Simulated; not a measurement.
Trend from Hf4+ to Rn4+: ionisation energy by Delta-SCF between NIST ground configurations, and size. All-electron calculation, scalar-relativistic Kohn-Sham, PBE, spin-unpolarised, spherical densities, point nucleus. Program: a radial shooting solver on a logarithmic mesh with Libxc functionals.

species       configuration  configuration of the ion  IE (eV)  NIST (eV)       kind  -e(HOMO) (eV)  outermost  <r> outermost (bohr)
Hf4+              [Xe] 4f14                 [Xe] 4f13   69.723      68.37  semi-emp.    57.917 (4f)         5p                  1.30
Ta4+          [Xe] 4f14 5d1                 [Xe] 4f14   47.554      48.27  semi-emp.    41.149 (5d)         5d                  1.73
W4+           [Xe] 4f14 5d2             [Xe] 4f14 5d1   50.098       51.6  semi-emp.    43.506 (5d)         5d                  1.66
Re4+          [Xe] 4f14 5d3             [Xe] 4f14 5d2   52.624         52     theory    45.844 (5d)         5d                  1.60
Os4+          [Xe] 4f14 5d4             [Xe] 4f14 5d3   55.131         55     theory    48.161 (5d)         5d                  1.54
Ir4+          [Xe] 4f14 5d5             [Xe] 4f14 5d4   57.616         57     theory    50.455 (5d)         5d                  1.48
Pt4+          [Xe] 4f14 5d6             [Xe] 4f14 5d5   60.081         56     theory    52.729 (5d)         5d                  1.43
Au4+          [Xe] 4f14 5d7             [Xe] 4f14 5d6   62.528         60     theory    54.985 (5d)         5d                  1.38
Hg4+          [Xe] 4f14 5d8             [Xe] 4f14 5d7   64.959       61.2       exp.    57.225 (5d)         5d                  1.34
Tl4+          [Xe] 4f14 5d9             [Xe] 4f14 5d8   67.376       62.6       exp.    59.452 (5d)         5d                  1.30
Pb4+         [Xe] 4f14 5d10             [Xe] 4f14 5d9   69.781       68.8  semi-emp.    61.669 (5d)         5d                  1.26
Bi4+     [Xe] 4f14 5d10 6s1            [Xe] 4f14 5d10   56.547      54.86       exp.    50.924 (6s)         6s                  1.95
Po4+                   [Hg]        [Xe] 4f14 5d10 6s1   59.665         57     theory    53.853 (6s)         6s                  1.88
At4+               [Hg] 6p1                      [Hg]   47.080     50.390  semi-emp.    42.045 (6p)         6p                  2.17
Rn4+               [Hg] 6p2                  [Hg] 6p1   49.941         53     theory    44.716 (6p)         6p                  2.09

Reference values: NIST Atomic Spectra Database (exp. = measured, semi-emp. = semi-empirical, theory = theoretical value adopted there). Spin polarisation and multiplet splitting are left out, so open shells lie too high by an amount that depends on their filling. Spin-orbit splitting is averaged out at the scalar-relativistic level.

Beside tabulated values, note that spin-unpolarised runs miss the spin-polarisation part of the exchange energy of open shells, and scalar-relativistic runs lack spin-orbit coupling.

Cost: 30 timed runs behind this took 0.13 to 0.16 s of wall time each (median 0.15 s), on one thread (processor not recorded).
